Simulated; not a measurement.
The numbers below are computed, except where a source is named.
All-electron atom: Cr3+ in [Ar] 3d3. Level of theory: scalar-relativistic Kohn-Sham, r2SCAN, spin-polarised, spherical densities, finite nucleus; open shells are filled with parallel spins first; meta-GGA in the generalised Kohn-Sham scheme; Fermi nuclear charge, rms radius 3.6452 fm (a radial shooting solver on a logarithmic mesh with Libxc functionals).

Radial electron density D(r) = 4 pi r^2 rho(r):

| r (bohr) | D(r) (e/bohr) | spin D(r) |
|---|---|---|
| 0.006176 | 3.550 | -0.000228 |
| 0.006963 | 4.330 | -0.000278 |
| 0.007851 | 5.256 | -0.000337 |
| 0.008852 | 6.345 | -0.000407 |
| 0.009981 | 7.613 | -0.000488 |
| 0.01125 | 9.073 | -0.000582 |
| 0.01269 | 10.73 | -0.000689 |
| 0.01431 | 12.58 | -0.000809 |
| 0.01613 | 14.60 | -0.000943 |
| 0.01819 | 16.77 | -0.00109 |
| 0.0205 | 19.02 | -0.00124 |
| 0.02312 | 21.29 | -0.00141 |
| 0.02607 | 23.46 | -0.00158 |
| 0.02939 | 25.42 | -0.00175 |
| 0.03314 | 27.04 | -0.00194 |
| 0.03736 | 28.18 | -0.00214 |
| 0.04212 | 28.73 | -0.00235 |
| 0.0475 | 28.65 | -0.00261 |
| 0.05355 | 27.93 | -0.00291 |
| 0.06038 | 26.70 | -0.00325 |
| 0.06808 | 25.16 | -0.00360 |
| 0.07676 | 23.62 | -0.00380 |
| 0.08654 | 22.44 | -0.00357 |
| 0.09836 | 21.96 | -0.00214 |
| 0.1109 | 22.48 | 0.00142 |
| 0.125 | 23.96 | 0.00898 |
| 0.141 | 26.17 | 0.0234 |
| 0.159 | 28.62 | 0.0485 |
| 0.1792 | 30.63 | 0.0894 |
| 0.2021 | 31.52 | 0.152 |
| 0.2278 | 30.79 | 0.244 |
| 0.2569 | 28.30 | 0.372 |
| 0.2896 | 24.35 | 0.544 |
| 0.3266 | 19.69 | 0.763 |
| 0.3682 | 15.26 | 1.03 |
| 0.4151 | 11.95 | 1.34 |
| 0.4681 | 10.30 | 1.68 |
| 0.5278 | 10.24 | 2.02 |
| 0.595 | 11.27 | 2.34 |
| 0.6709 | 12.50 | 2.58 |
| 0.7564 | 13.15 | 2.69 |
| 0.8529 | 12.75 | 2.66 |
| 0.9616 | 11.31 | 2.49 |
| 1.084 | 9.159 | 2.21 |
| 1.222 | 6.775 | 1.85 |
| 1.378 | 4.582 | 1.45 |
| 1.554 | 2.839 | 1.07 |
| 1.752 | 1.615 | 0.732 |
| 1.976 | 0.8473 | 0.463 |
| 2.228 | 0.4117 | 0.268 |
| 2.511 | 0.1852 | 0.139 |
| 2.832 | 0.07655 | 0.0643 |
| 3.193 | 0.02857 | 0.0259 |
| 3.6 | 0.009394 | 0.00893 |
| 4.059 | 0.002644 | 0.00258 |

D(r) has 3 maxima, at r = 0.0442, 0.204, 0.769 bohr, and minima at 0.0984, 0.499 bohr, inside which lie 2.13, 10.54 electrons.

Run time: the calculation behind this took 0.12 s (wall time) on one thread (processor not recorded).
